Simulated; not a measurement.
Geometry optimisation, DFT PBE-D3(BJ), scalar-relativistic, plane waves, PAW.

The input (input.yaml):

```yaml
crystal:
  lattice:
    - [7.617412, 0.0, 0.0]
    - [0.0, 7.617412, 0.0]
    - [0.0, 0.0, 7.617412]
  atoms:
    - { symbol: F, position: [0.6698829, 0.3709817, 0.653432] }
    - { symbol: H, position: [0.7247095, 0.474627, 0.6892415] }
    - { symbol: F, position: [0.9233348, 0.825286, 0.0148087] }
    - { symbol: H, position: [0.841517, 0.9146451, 0.0335556] }
    - { symbol: F, position: [0.5966689, 0.7755505, 0.6914777] }
    - { symbol: H, position: [0.6220198, 0.8603655, 0.6066579] }
    - { symbol: F, position: [0.5164088, 0.3785547, 0.0542165] }
    - { symbol: H, position: [0.4382008, 0.4174248, -0.0318258] }
    - { symbol: F, position: [0.9076195, 0.6171186, 0.4255023] }
    - { symbol: H, position: [0.8490016, 0.592073, 0.5302271] }
    - { symbol: F, position: [0.4105017, 0.6765741, 0.3976751] }
    - { symbol: H, position: [0.5292304, 0.6942088, 0.4226382] }
    - { symbol: F, position: [0.0490037, 0.1906421, 0.2328671] }
    - { symbol: H, position: [0.0020168, 0.1711147, 0.1213254] }
    - { symbol: F, position: [0.782739, 0.3235127, 0.3547024] }
    - { symbol: H, position: [0.8063996, 0.2990999, 0.236911] }
    - { symbol: F, position: [0.3457809, 0.8954551, 0.9444581] }
    - { symbol: H, position: [0.3793558, 0.7799803, 0.9683108] }
    - { symbol: F, position: [0.1545379, 0.1486564, 0.7137024] }
    - { symbol: H, position: [0.1563269, 0.147903, 0.5911183] }
basis:
  ecutwfc: 420.0
kpoints:
  mp_grid: { grid: [1, 1, 1] }
hamiltonian:
  xc: pbe
  dispersion: d3bj
scf:
  occupations: { method: fermi_dirac, width: 0.02 }
  lower_state_search: "off"
relax:
  f_tol: 0.3
  max_steps: 15
  adjacent_minimum: "off"
```

Run as:

```bash
$ dft run input.yaml --threads 1 --pin off --max-ram 3072MiB --backend cpu --events-out ev --progress --plain --runs-dir out
```

Where does it end, and by what steps?

It did not converge within its limit. Limits of this set-up: coarse k mesh. After 14 steps the energy has fallen by 3.289 eV; H10 moved furthest, 1.68 Å.

```json
{"step": "0", "energy less start (eV)": "0.0000", "largest force component (eV/Å)": "0.674", "accepted": "yes"}
{"step": "1", "energy less start (eV)": "-0.5716", "largest force component (eV/Å)": "1.105", "accepted": "yes"}
{"step": "2", "energy less start (eV)": "-0.9257", "largest force component (eV/Å)": "1.626", "accepted": "yes"}
{"step": "3", "energy less start (eV)": "-1.2571", "largest force component (eV/Å)": "1.678", "accepted": "yes"}
{"step": "4", "energy less start (eV)": "-1.5642", "largest force component (eV/Å)": "1.316", "accepted": "yes"}
{"step": "5", "energy less start (eV)": "-1.7627", "largest force component (eV/Å)": "1.245", "accepted": "yes"}
{"step": "6", "energy less start (eV)": "-1.9059", "largest force component (eV/Å)": "1.341", "accepted": "yes"}
{"step": "7", "energy less start (eV)": "-2.1178", "largest force component (eV/Å)": "0.892", "accepted": "yes"}
{"step": "8", "energy less start (eV)": "-2.3051", "largest force component (eV/Å)": "0.899", "accepted": "yes"}
{"step": "9", "energy less start (eV)": "-2.4618", "largest force component (eV/Å)": "0.876", "accepted": "yes"}
{"step": "10", "energy less start (eV)": "-2.6639", "largest force component (eV/Å)": "0.911", "accepted": "yes"}
{"step": "11", "energy less start (eV)": "-2.9097", "largest force component (eV/Å)": "0.788", "accepted": "yes"}
{"step": "12", "energy less start (eV)": "-3.1074", "largest force component (eV/Å)": "0.993", "accepted": "yes"}
{"step": "13", "energy less start (eV)": "-3.2215", "largest force component (eV/Å)": "1.314", "accepted": "yes"}
{"step": "14", "energy less start (eV)": "-3.2889", "largest force component (eV/Å)": "1.100", "accepted": "yes"}
```

```xyz
20
Lattice="7.6174 0.0000 0.0000 0.0000 7.6174 0.0000 0.0000 0.0000 7.6174" Properties=species:S:1:pos:R:3
F 5.348 2.796 5.221
H 4.753 3.022 5.928
F 6.867 6.737 0.594
H 6.776 6.070 1.309
F 4.222 5.724 4.855
H 4.184 6.474 5.465
F 3.543 3.139 -0.505
H 2.827 2.591 -0.797
F 6.595 5.208 2.486
H 6.440 4.249 2.381
F 3.373 5.574 2.384
H 3.756 5.756 3.246
F 0.330 1.252 1.290
H -0.032 0.404 0.964
F 6.203 2.772 2.205
H 6.886 2.194 1.821
F 3.133 6.797 7.588
H 3.266 6.363 8.423
F 1.632 1.604 5.984
H 1.444 1.667 5.057
```

The run took 25 s on 1 thread of Intel(R) Xeon(R) Platinum 8488C (Sapphire Rapids) (shared host), peak memory 0.46 GiB.
